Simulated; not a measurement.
Bk13+, 84 electrons, occupied as [Hg] 5f2.25 6p1.75 (fractional occupations, a model configuration).

Calculated with a radial shooting solver on a logarithmic mesh with Libxc functionals: scalar-relativistic Kohn-Sham, r2SCAN, spin-polarised, spherical densities, finite nucleus; open shells are filled with parallel spins first (spin-orbit coupling, left out, can overturn this in heavy ions); meta-GGA in the generalised Kohn-Sham scheme; Fermi nuclear charge, rms radius 5.82 fm (estimated from 0.836 A^(1/3) + 0.57 fm).

Energy parts (hartree):
total: -32005.9073
kinetic: 38505.2593
electron-nucleus: -81080.0061
Hartree: 11079.7426
exchange-correlation: -510.9031

Orbitals (lengths in bohr, moments of r in powers of bohr; r(90%) holds 90 % of the orbital's charge):
| orbital | occ. | eigenvalue (hartree) | r(90%) | <r> | <1/r> |
|---|---|---|---|---|---|
| 1s up | 1 | -4867.060 | 0.0235 | 0.01260 | 135.3 |
| 1s down | 1 | -4867.052 | 0.0235 | 0.01260 | 135.3 |
| 2s up | 1 | -937.4767 | 0.0828 | 0.05283 | 31.95 |
| 2s down | 1 | -937.4749 | 0.0828 | 0.05283 | 31.95 |
| 2p up | 3 | -765.3609 | 0.0819 | 0.05000 | 25.86 |
| 2p down | 3 | -765.3559 | 0.0819 | 0.05000 | 25.86 |
| 3s up | 1 | -247.8303 | 0.201 | 0.1364 | 11.73 |
| 3s down | 1 | -247.8043 | 0.201 | 0.1364 | 11.73 |
| 3p up | 3 | -200.4936 | 0.212 | 0.1419 | 10.03 |
| 3p down | 3 | -200.4656 | 0.212 | 0.1419 | 10.03 |
| 3d up | 5 | -162.5646 | 0.200 | 0.1295 | 9.234 |
| 3d down | 5 | -162.5420 | 0.200 | 0.1295 | 9.235 |
| 4s up | 1 | -71.78580 | 0.419 | 0.2935 | 5.132 |
| 4s down | 1 | -71.76850 | 0.419 | 0.2936 | 5.131 |
| 4p up | 3 | -56.29222 | 0.459 | 0.3181 | 4.459 |
| 4p down | 3 | -56.27888 | 0.459 | 0.3181 | 4.458 |
| 4d up | 5 | -41.77340 | 0.486 | 0.3292 | 4.024 |
| 4d down | 5 | -41.75703 | 0.486 | 0.3291 | 4.024 |
| 4f up | 7 | -26.85902 | 0.493 | 0.3206 | 3.684 |
| 4f down | 7 | -26.83184 | 0.493 | 0.3206 | 3.684 |
| 5s up | 1 | -22.86736 | 0.841 | 0.5986 | 2.361 |
| 5s down | 1 | -22.78419 | 0.841 | 0.5978 | 2.366 |
| 5p up | 3 | -17.89801 | 0.948 | 0.6704 | 2.040 |
| 5p down | 3 | -17.79840 | 0.946 | 0.6692 | 2.044 |
| 5d up | 5 | -12.85921 | 1.09 | 0.7597 | 1.748 |
| 5d down | 5 | -12.73949 | 1.09 | 0.7569 | 1.755 |
| 5f up | 2.25 | -7.98132 | 1.37 | 0.9240 | 1.387 |
| 5f down | 0 | -7.82572 | 1.36 | 0.9165 | 1.400 |
| 6s up | 1 | -9.43765 | 1.62 | 1.165 | 1.161 |
| 6s down | 1 | -9.23095 | 1.61 | 1.160 | 1.170 |
| 6p up | 1.75 | -7.79459 | 1.82 | 1.314 | 1.011 |
| 6p down | 0 | -7.57343 | 1.83 | 1.315 | 1.012 |

The highest occupied level is 6p up at -212.10 eV. The configuration is held as typed, so some empty levels lie below it. Spin moment in Bohr magnetons: 4. The spin density at the nucleus is -121.28 e/bohr^3 (1s -10.42, 2s 3.86, 3s -13.94, 4s 32.73, 5s -56.17, 6s -77.34).

Run time: the run behind this took 5.6 s of wall time on one thread (processor not recorded).
